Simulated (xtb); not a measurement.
xtb input file for Ga(H)2(F)(OH2) (FGaH₄O), SMILES O.[F][GaH2] (of its parts, which are bonded in the computed structure), neutral, multiplicity 1, GFN2-xTB. 

```
$ xtb mol.xyz --gfn 2 --sp --chrg 0 --uhf 0 --json
$ cat mol.xyz
7

Ga     0.33592656    -0.41250243    -0.03769145
H      0.72885942    -1.01115615     1.31710225
H      1.18246904    -0.40936822    -1.31557584
F     -1.40415058    -0.36844382    -0.32385854
O      0.08853786     1.65898059     0.39534357
H     -0.86693961     1.74623610     0.26929432
H      0.47093992     2.50601335     0.64959257
```

Log of the run:

```
[banner left out]
          |                Calculation Setup                |
           -------------------------------------------------



           -------------------------------------------------
          |                 G F N 2 - x T B                 |
           -------------------------------------------------

        Reference                      10.1021/acs.jctc.8b01176
      * Hamiltonian:
        H0-scaling (s, p, d)           1.850000    2.230000    2.230000
        zeta-weighting                 0.500000
      * Dispersion:
        s8                             2.700000
        a1                             0.520000
        a2                             5.000000
        s9                             5.000000
      * Repulsion:
        kExp                           1.500000    1.000000
        rExp                           1.000000
      * Coulomb:
        alpha                          2.000000
        third order                    shell-resolved
        anisotropic                    true
        a3                             3.000000
        a5                             4.000000
        cn-shift                       1.200000
        cn-exp                         4.000000
        max-rad                        5.000000


          ...................................................
          :                      SETUP                      :
          :.................................................:
          :  # basis functions                  22          :
          :  # atomic orbitals                  21          :
          :  # shells                           11          :
          :  # electrons                        20          :
          :  max. iterations                   250          :
          :  Hamiltonian                  GFN2-xTB          :
          :  restarted?                      false          :
          :  GBSA solvation                  false          :
          :  PC potential                    false          :
          :  electronic temp.          300.0000000     K    :
          :  accuracy                    1.0000000          :
          :  -> integral cutoff          0.2500000E+02      :
          :  -> integral neglect         0.1000000E-07      :
          :  -> SCF convergence          0.1000000E-05 Eh   :
          :  -> wf. convergence          0.1000000E-03 e    :
          :  Broyden damping             0.4000000          :
          :  net charge                          0          :
          :  unpaired electrons                  0          :
          ...................................................

 iter      E             dE          RMSdq      gap      omega  full diag
   1    -12.1207060 -0.121207E+02  0.104E+01    8.00       0.0  T
   2    -12.1544061 -0.337002E-01  0.810E+00    7.36       1.0  T
   3    -12.1563364 -0.193028E-02  0.318E+00    6.98       1.0  T
   4    -12.1569053 -0.568891E-03  0.641E-01    7.07       1.0  T
   5    -12.1570398 -0.134538E-03  0.294E-01    7.05       1.0  T
   6    -12.1570541 -0.142888E-04  0.101E-01    7.08       1.0  T
   7    -12.1570565 -0.238686E-05  0.136E-02    7.07       2.8  T
   8    -12.1570564  0.761706E-07  0.118E-02    7.07       3.2  T
   9    -12.1570566 -0.116019E-06  0.107E-03    7.07      35.4  T
  10    -12.1570566 -0.723974E-09  0.215E-04    7.07     176.1  T
  11    -12.1570566 -0.208775E-10  0.929E-05    7.07     407.0  T

   *** convergence criteria satisfied after 11 iterations ***

         #    Occupation            Energy/Eh            Energy/eV
      -------------------------------------------------------------
         1        2.0000           -0.7664723             -20.8568
       ...           ...                  ...                  ...
         4        2.0000           -0.6178035             -16.8113
         5        2.0000           -0.5447972             -14.8247
         6        2.0000           -0.5264269             -14.3248
         7        2.0000           -0.4599391             -12.5156
         8        2.0000           -0.4595942             -12.5062
         9        2.0000           -0.4494370             -12.2298
        10        2.0000           -0.4071127             -11.0781 (HOMO)
        11                         -0.1472276              -4.0063 (LUMO)
        12                         -0.1174086              -3.1949
        13                         -0.0713953              -1.9428
        14                          0.0033413               0.0909
        15                          0.0117489               0.3197
       ...                                ...                  ...
        21                          1.1971147              32.5751
      -------------------------------------------------------------
                  HL-Gap            0.2598851 Eh            7.0718 eV
             Fermi-level           -0.2771702 Eh           -7.5422 eV

 SCC (total)                   0 d,  0 h,  0 min,  0.004 sec
 SCC setup                      ...        0 min,  0.000 sec (  2.977%)
 Dispersion                     ...        0 min,  0.000 sec (  1.177%)
 classical contributions        ...        0 min,  0.000 sec (  0.568%)
 integral evaluation            ...        0 min,  0.000 sec ( 12.191%)
 iterations                     ...        0 min,  0.002 sec ( 58.872%)
 molecular gradient             ...        0 min,  0.001 sec ( 20.482%)
 printout                       ...        0 min,  0.000 sec (  3.428%)

         :::::::::::::::::::::::::::::::::::::::::::::::::::::
         ::                     SUMMARY                     ::
         :::::::::::::::::::::::::::::::::::::::::::::::::::::
         :: total energy             -12.111709959163 Eh    ::
         :: gradient norm              0.000732159047 Eh/a0 ::
         :: HOMO-LUMO gap              7.071834251323 eV    ::
         ::.................................................::
         :: SCC energy               -12.157055782348 Eh    ::
         :: -> isotropic ES            0.060337112101 Eh    ::
         :: -> anisotropic ES          0.004472580761 Eh    ::
         :: -> anisotropic XC         -0.000212994438 Eh    ::
         :: -> dispersion             -0.002292968286 Eh    ::
         :: repulsion energy           0.045345823185 Eh    ::
         :: add. restraining           0.000000000000 Eh    ::
         :: total charge              -0.000000000000 e     ::
         :::::::::::::::::::::::::::::::::::::::::::::::::::::

           -------------------------------------------------
          |                Property Printout                |
           -------------------------------------------------

    * Orbital Energies and Occupations

         #    Occupation            Energy/Eh            Energy/eV
      -------------------------------------------------------------
         1        2.0000           -0.7664723             -20.8568
         2        2.0000           -0.7605537             -20.6957
         3        2.0000           -0.6484159             -17.6443
         4        2.0000           -0.6178035             -16.8113
         5        2.0000           -0.5447972             -14.8247
         6        2.0000           -0.5264269             -14.3248
         7        2.0000           -0.4599391             -12.5156
         8        2.0000           -0.4595942             -12.5062
         9        2.0000           -0.4494370             -12.2298
        10        2.0000           -0.4071127             -11.0781 (HOMO)
        11                         -0.1472276              -4.0063 (LUMO)
        12                         -0.1174086              -3.1949
Note: The following floating-point exceptions are signalling: IEEE_DENORMAL
normal termination of xtb
        13                         -0.0713953              -1.9428
        14                          0.0033413               0.0909
        15                          0.0117489               0.3197
        16                          0.0127742               0.3476
        17                          0.1793699               4.8809
        18                          0.2497656               6.7965
        19                          0.6984010              19.0045
        20                          1.1394049              31.0048
        21                          1.1971147              32.5751
      -------------------------------------------------------------
                  HL-Gap            0.2598851 Eh            7.0718 eV
             Fermi-level           -0.2771702 Eh           -7.5422 eV

     #   Z          covCN         q      C6AA      α(0)
     1  31 Ga       3.137     0.108   216.006    32.959
     2   1 H        0.910    -0.046     3.997     3.127
     3   1 H        0.910    -0.046     3.989     3.124
     4   9 F        0.692    -0.319    12.550     4.183
     5   8 O        2.234    -0.404    20.864     6.169
     6   1 H        0.805     0.371     0.542     1.156
     7   1 H        0.805     0.335     0.624     1.241

 Mol. C6AA /au·bohr⁶  :        764.349292
 Mol. C8AA /au·bohr⁸  :      42589.685929
 Mol. α(0) /au        :         51.959768


Wiberg/Mayer (AO) data.
largest (>0.10) Wiberg bond orders for each atom

 ---------------------------------------------------------------------------
     #   Z sym  total        # sym  WBO       # sym  WBO       # sym  WBO
 ---------------------------------------------------------------------------
     1  31 Ga   3.244 --     4 F    1.102     3 H    0.802     2 H    0.802
                             5 O    0.508
     2   1 H    0.998 --     1 Ga   0.802     3 H    0.142
     3   1 H    0.998 --     1 Ga   0.802     2 H    0.142
     4   9 F    1.196 --     1 Ga   1.102
     5   8 O    2.257 --     7 H    0.866     6 H    0.844     1 Ga   0.508
     6   1 H    0.863 --     5 O    0.844
     7   1 H    0.888 --     5 O    0.866
 ---------------------------------------------------------------------------

Topologies differ in total number of bonds
Writing topology from bond orders to xtbtopo.mol

molecular dipole:
                 x           y           z       tot (Debye)
 q only:        0.372       1.806       0.485
   full:        0.391       1.985       0.530       5.316
molecular quadrupole (traceless):
                xx          xy          yy          xz          yz          zz
 q only:       -4.762      -1.869       8.089      -0.630       2.439      -3.327
  q+dip:       -5.612      -2.170       8.811      -0.881       2.527      -3.199
   full:       -6.371      -1.618      11.359      -0.524       3.691      -4.989


           -------------------------------------------------
          | TOTAL ENERGY              -12.111709959163 Eh   |
          | GRADIENT NORM               0.000732159047 Eh/α |
          | HOMO-LUMO GAP               7.071834251323 eV   |
           -------------------------------------------------

------------------------------------------------------------------------
------------------------------------------------------------------------
 total:
 SCF:
```

The run converged.

Cost: around 0.04 core-seconds (rough).
